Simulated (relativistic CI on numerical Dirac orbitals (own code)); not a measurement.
## Db82+: sensitivity of the levels to the model

Base calculation: Dirac-Coulomb-Breit CI, KLI orbitals optimised for each configuration, model QED, unscaled Slater integrals.

CI space (outside the closed core [Ne]): 3s2.3p6.3d5, 3s2.3p5.3d6, 3s2.3p4.3d7, 3s.3p6.3d6, 3p6.3d7, 3s.3p5.3d7, 3s2.3p6.3d4.4s, 3s2.3p6.3d4.4p, 3s2.3p4.3d6.4s, 3s2.3p5.3d5.4s, 3s2.3p6.3d4.4f, 3s2.3p6.3d3.4s2, 3s2.3p6.3d4.5s, 3p6.3d6.4s, 3p6.3d5.4s2. Levels of other configurations are missing.

Variants: (1) P86 correlation estimate; (2) only the first 3 configurations; (3) only the first configuration. Shifts of the energy above 3s2.3p6.3d5 2D_5/2, in eV, for the lowest level and the first level of each name with at least 55 % of one term (blank where a level changes its place among those of its configuration and J or its character, or is not in the variant):

```csv
Level,Base,Δ(1),Δ(2),Δ(3)
3s2.3p6.3d5 2D_5/2,0.00,0.00,0.00,0.00
3s2.3p6.3d5 2D_3/2,423.14,0.00,+0.02,+0.74
3s2.3p6.3d5 4G_9/2,727.82,0.00,-0.14,-1.93
3s2.3p6.3d5 2I_13/2,729.02,0.00,-0.34,-2.64
3s2.3p6.3d5 4D_1/2,740.18,0.00,+0.09,-1.00
3s2.3p6.3d5 2G_7/2,751.72,0.00,+0.10,-1.13
3s2.3p6.3d5 4F_5/2,758.07,0.00,-0.07,-0.53
3s2.3p6.3d5 2P_3/2,807.42,0.00,+0.24,+0.30
3s2.3p5.3d6 4H°_13/2,1220.46,+0.43,-0.12,
3s2.3p5.3d6 4I°_15/2,1230.93,+0.43,-0.33,
```

At this charge energies of transitions that change n are usually good to better than 1 %, and those within a shell (Δn = 0) to a few per cent.

Ionisation energy from the two ground configurations alone: base 11442.4 eV. The NIST ASD value (theoretical) is 11440 eV.

LS names give the leading component of a level, which can be under half, so a name can repeat, a term be missing and a line seem to break the LS rules.

Time and hardware: 4 timed runs behind this needed 0.05 to 1.3 s of wall time each, on one thread (processor not recorded).
